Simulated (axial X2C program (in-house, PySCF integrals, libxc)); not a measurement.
**RbFr: from the spin-free to the two-component result**

All values were computed with an in-house relativistic program for diatomic molecules. Spin-free means the one-electron spin-free X2C Hamiltonian; two-component (2c) means X2C with spin–orbit coupling and atomic mean-field two-electron Coulomb and Gaunt terms, so the difference of the two also holds small scalar two-electron terms. Basis: Fr dyall-v2z [13s15p10d5f], Rb dyall-v2z [10s11p6d] (cores contracted in-house); Gaussian nuclei, density fitting, unrestricted open shells. Masses: Fr 223.020 u, Rb 84.912 u.

Spin-free state: M_S = 0, Λ = 0 (closed shell); fragments Fr + Rb.

```
level  Re (Å)  ωe (cm⁻¹)  De (eV)  μ (D)
 PBE0   4.474       46.3    0.428  -0.31
   HF   4.751       42.1   -0.174  -0.85
  MP2   4.361       49.5    0.235    n/a
 PW91   4.445       45.6    0.538  -0.17
  PBE   4.457       45.2    0.513  -0.19
```

Correlated methods: 18 electrons correlated (number of frozen shells: Fr 5 s, 4 p, 3 d, 1 f; Rb 3 s, 2 p, 1 d), 198 virtual spin orbitals or spinors in MP2.

Dipoles are positive if Rb is the positive end.

Two-component determinant lowest at the distance of the search:

Ω = 0 (closed shell); fragments Fr + Rb.

| level | Re (Å) | ωe (cm⁻¹) | De (eV) | μ (D) |
| --- | --- | --- | --- | --- |
| PBE0 | 4.463 | 46.7 | 0.431 | -0.18 |
| HF | 4.738 | 42.4 | -0.172 | -0.68 |
| MP2 | 4.354 | 49.8 | 0.238 | n/a |
| PW91 | 4.435 | 46.0 | 0.540 | -0.06 |
| PBE | 4.448 | 45.5 | 0.516 | -0.08 |

(1) From the two tables, how do the constants change at the MP2 level (2c against spin-free)?

Occupations by symmetry block were frozen at the best pattern of an incomplete PBE0 search. The closed shell is kept restricted, so the energy runs too high when the bond is stretched far. Dissociation energies refer to the lowest single-determinant-based atoms at the same level and basis.

Answers

(1) At the MP2 level Re goes down by 0.007 Å and ωe goes up by 0.3 cm⁻¹; De changes by 0.003 eV.

Cost: 10 timed runs behind this (inputs of 2 atoms) took 4.6 to 13 s of wall time each (median 6.4 s), on one thread of Arm Neoverse N1. The hosts were shared with other jobs, which can slow a run.
